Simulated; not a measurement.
**CH2NOSn (SMILES O=C=[N][SnH2]): methods side by side**

CH2NOSn has 6 atoms, charge 0, and is taken as a doublet. As SMILES, `O=C=[N][SnH2]`. The shape was relaxed beforehand at PBE0/def2-SVP.

Quantity: the adiabatic ionisation energy (to the singlet cation, shapes relaxed at PBE0/def2-SVP, no zero-point term), in eV. The values are calculated.

```json
{"level": "USVWN5/def2-SVP (core potential)", "kind": "LDA", "program": "unnamed code", "value (eV)": "7.71", "less CCSD(T)/def2-SVP": "+0.23", "CPU time (all runs)": "2.4 s"}
{"level": "UBLYP/def2-SVP (core potential)", "kind": "GGA", "program": "unnamed code", "value (eV)": "7.59", "less CCSD(T)/def2-SVP": "+0.11", "CPU time (all runs)": "4.2 s"}
{"level": "UPBE/def2-SVP (core potential)", "kind": "GGA", "program": "unnamed code", "value (eV)": "7.68", "less CCSD(T)/def2-SVP": "+0.20", "CPU time (all runs)": "4.3 s"}
{"level": "U-r2SCAN/def2-SVP (core potential)", "kind": "meta-GGA", "program": "unnamed code", "value (eV)": "7.84", "less CCSD(T)/def2-SVP": "+0.36", "CPU time (all runs)": "10 s"}
{"level": "UB3LYP/def2-SVP (core potential)", "kind": "global hybrid", "program": "unnamed code", "value (eV)": "7.80", "less CCSD(T)/def2-SVP": "+0.32", "CPU time (all runs)": "6.3 s"}
{"level": "UPBE0-D4/def2-SVP (core potential)", "kind": "global hybrid", "program": "unnamed code", "value (eV)": "7.77", "less CCSD(T)/def2-SVP": "+0.29", "CPU time (all runs)": "6.4 s"}
{"level": "U-wB97M-V/def2-SVP (core potential)", "kind": "range-separated hybrid", "program": "unnamed code", "value (eV)": "7.69", "less CCSD(T)/def2-SVP": "+0.21", "CPU time (all runs)": "28 s"}
{"level": "UB2PLYP/def2-SVP (core potential)", "kind": "double hybrid", "program": "unnamed code", "value (eV)": "7.61", "less CCSD(T)/def2-SVP": "+0.13", "CPU time (all runs)": "8.7 s"}
{"level": "RPA@PBE/def2-SVP (core potential)", "kind": "RPA", "program": "unnamed code", "value (eV)": "7.60", "less CCSD(T)/def2-SVP": "+0.12", "CPU time (all runs)": "11 s"}
{"level": "UCCSD(T)/def2-SVP (core potential)", "kind": "coupled cluster or CI", "program": "unnamed code", "value (eV)": "7.48", "less CCSD(T)/def2-SVP": "0.00", "CPU time (all runs)": "35 s"}
```

UCCSD(T)/def2-SVP (core potential) is the highest level here, not the true value. Spin-orbit coupling, which can split open shells on such heavy atoms by tenths of an eV, is left out. The values span 7.48 to 7.84 eV. In the correlated wave-function rows the outer d shell of Sn is correlated, in sets not made for it. Times are those of the runs behind each value, whatever else they computed, on shared processors of several kinds: orders of magnitude only.

Hardware used for the timed runs behind this: one thread of Arm Neoverse V1. The hosts were shared with other jobs. The program was a development build.
